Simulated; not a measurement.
Reactions of C₂H₁₃GaSi₃ (`[SiH3]CC[SiH2][SiH2][GaH2]`).

Calculated with an electronic-structure code (gas phase, PBE0-D4/def2-TZVP geometries, no zero-point term in ΔE). CCSD(T)/CBS adds triple-zeta CCSD(T) − MP2 to the extrapolated MP2 energy (def2 sets, frozen cores). This one scheme is used for every species, atoms too. DFT in def2-TZVPP. B3LYP here is the variant with VWN-RPA as its local correlation; programs differ in this. No spin–orbit coupling; open shells (•) take unrestricted orbitals. Spin–orbit coupling would lower the free atoms: a little for C, Si; clearly for Ga. For Ga outer-core shells are correlated without core-valence functions, so the limit isn't a true one: a few kJ/mol of doubt a bond, and 10 to 20 or more in all where bonds break to atoms. Scalar relativity is left out up to krypton. Each species was taken in one conformer, which may not be the lowest. Close contacts that the SMILES don't draw, and that count in the energies: H···Ga 2.03 Å in `[SiH3]CC[SiH2][SiH2][GaH2]`.

```tsv
reaction	B3LYP-D4 (kJ/mol)	ωB97X-V (kJ/mol)	HF/CBS(def2) (kJ/mol)	CCSD(T)/CBS(def2) (kJ/mol)
`[SiH3]CC[SiH2][SiH2][GaH2]` + PH₃ → `P[SiH2][GaH2]` + `[SiH3]CC[SiH3]`	10	7	-37	10
`[SiH3]CC[SiH2][SiH2][GaH2]` + `[AlH3]` → `[AlH2][SiH2][SiH2][GaH2]` + `CC[SiH3]`	-9	-9	-42	-7
`[SiH3]CC[SiH2][SiH2][GaH2]` + `OF` → `F[SiH2][GaH2]` + `O[SiH2]CC[SiH3]`	-582	-586	-695	-600
`[SiH3]CC[SiH2][SiH2][GaH2]` + `[SiH3]Cl` → `[SiH3]CC[SiH2]Cl` + `[SiH3][SiH2][GaH2]`	12	9	-21	14
`[SiH3]CC[SiH2][SiH2][GaH2]` + CH₃NH₂ → `CN[SiH2][GaH2]` + `[SiH3]CC[SiH3]`	-9	-12	-65	-6
`[SiH3]CC[SiH2][SiH2][GaH2]` + `[AlH2][SiH3]` → `[AlH2][SiH2][SiH2][GaH2]` + `[SiH3]CC[SiH3]`	6	6	-28	7
`[SiH3]CC[SiH2][SiH2][GaH2]` + NH₃ → `N[SiH2][GaH2]` + `[SiH3]CC[SiH3]`	-3	-8	-67	0
`[SiH3]CC[SiH2][SiH2][GaH2]` + H₂O → `O[SiH2]CC[SiH3]` + `[SiH3][GaH2]`	-60	-64	-123	-53
`[SiH3]CC[SiH2][SiH2][GaH2]` → 2 C• + Ga• + 13 H• + 3 Si•	5996	6052	4553	6019
`[SiH3]CC[SiH2][SiH2][GaH2]` + HCl → `[SiH3]CC[SiH2]Cl` + `[SiH3][GaH2]`	-68	-73	-127	-66
```

Largest T1 diagnostic: 0.014, for `[AlH2][SiH2][SiH2][GaH2]`.

Wall times of runs on species here (2 to 19 atoms): PBE0-D4/def2-TZVPP single point (21 runs), 0.2 to 6 s each on 2 to 4 threads, plus one NVIDIA H100 GPU for 3 of the runs; PBE0-D4/def2-TZVP vibrational analysis (18 runs), 0.8 s to 3.9 min each on 2 to 4 threads, plus one NVIDIA H100 GPU for 2 of the runs. They ran on various AMD EPYC, Arm Neoverse and Intel Xeon processors (where recorded). Some hosts and some GPUs were shared, and the program was a development build.
